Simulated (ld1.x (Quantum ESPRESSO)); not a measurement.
thorium: one change to a TM potential, before and after

```
Element                 : Th (Z = 90)
Generator               : ld1.x (Quantum ESPRESSO) 7.5
Type                    : norm-conserving Troullier–Martins (Kleinman–Bylander form)
Functional              : LDA (PZ)
Relativity              : fully relativistic
Frozen core             : [Xe] 4f14 5d10 6s2
Valence charge          : 10
Reference configuration : 5f0 6p6 6d2 7s0.5 7p0 (charge +1.5)
Partial waves           : 6p (bound): rc 2.75 bohr; 6d (bound): rc 3.80 bohr; 5f (bound, empty): rc 1.15 bohr; 7s (bound): rc 3.15 bohr
Local potential         : the s channel
Core correction         : none
```

Open shells are filled in proportion to 2j + 1 (rel_dist='average').

All-electron outer shells of the reference configuration (LDA (PZ), scalar-relativistic, ld1.x):

```csv
shell,level (eV),outermost node (bohr),outermost maximum (bohr)
5d,-100.46,0.44,0.84
6s,-55.61,0.81,1.40
6p,-32.86,0.92,1.67
5f,-13.37,0.46,1.15
7s,-12.47,1.80,3.32
6d,-11.90,1.12,2.37
7p,-8.00,2.22,4.21
```

Change: core correction a·sin(br)/r model core inside 1.10 bohr.

Cutoffs: the cutoffs (Ry, on a coarse ladder) from which the occupation-weighted sum of valence levels, in a spherical-Bessel basis at the reference potential, stays within 10 and 1 mRy of its value at 400 Ry; they do not see the model core or the augmentation charge, which bear on the density cutoff. Errors are all-electron minus pseudo energies relative to the spin-unpolarised reference configuration.

Task: What does the change do?

Result: The number of tests that count goes from 7 to 6; of the 6 tests that both files solve, the error grows in 3 and shrinks in 3 by more than 15 % and 0.3 meV (median size 3.9 → 1.6 meV); neither file shows a bound ghost at the reference potential, the only one tested. A model core, the more so a compact one, raises the density cutoff, which this test does not measure.

```tsv
quantity	base	changed
bound ghosts	none	none
tests counted (converged, no solver errors)	7 of 7	6 of 7
error for 5f0 6p6 6d2 7s2 7p0, meV [ΔE -12.63 eV]	+2.9	+0.2
error for 5f0 6p6 6d2 7s1 7p0, meV [ΔE -5.54 eV]	+0.4	-0.1
error for 5f0 6p6 6d2 7s0 7p0, meV [ΔE 6.93 eV]	-0.3	-1.0
error for 5f0 6p6 6d0 7s0 7p0, meV [ΔE 53.19 eV]	-7.3	-80
error for 5f0 6p6 6d1 7s2 7p0, meV [ΔE -6.29 eV]	-25	-29
error for 5f0 6p6 6d2.5 7s1.5 7p0, meV [ΔE -11.92 eV]	+4.9	+2.2
s: phases at 4.08 bohr within 0.05 rad from the reference energy up to (Ry; the scan ends near 5)	0.3	0.3
p1/2: phases at 4.08 bohr within 0.05 rad from the reference energy up to (Ry; the scan ends near 5)	-1.2	-1.2
p3/2: phases at 4.08 bohr within 0.05 rad from the reference energy up to (Ry; the scan ends near 5)	-1.0	-1.0
d3/2: phases at 4.08 bohr within 0.05 rad from the reference energy up to (Ry; the scan ends near 5)	0.1	0.1
d5/2: phases at 4.08 bohr within 0.05 rad from the reference energy up to (Ry; the scan ends near 5)	0.2	0.2
f5/2: phases at 4.08 bohr within 0.05 rad from the reference energy up to (Ry; the scan ends near 5)	-0.4	-0.4
f7/2: phases at 4.08 bohr within 0.05 rad from the reference energy up to (Ry; the scan ends near 5)	-0.4	-0.4
```

Base: These tests converged, but a pseudo level misses the all-electron one widely, so the file describes the atom poorly there or has found another state: 5f0 6p6 6d0 7s0 7p0: empty 7p by 2.6 eV. Changed file: Tests not counted: 5f1 6p6 6d2 7s0 7p0 (solver errors, printed error -354 meV). These tests converged, but a pseudo level misses the all-electron one widely, so the file describes the atom poorly there or has found another state: 5f0 6p6 6d0 7s0 7p0: empty 7p by 2.6 eV.

Timing: two timed runs behind this took 3.1 s of wall time each, on one thread (processor not recorded).
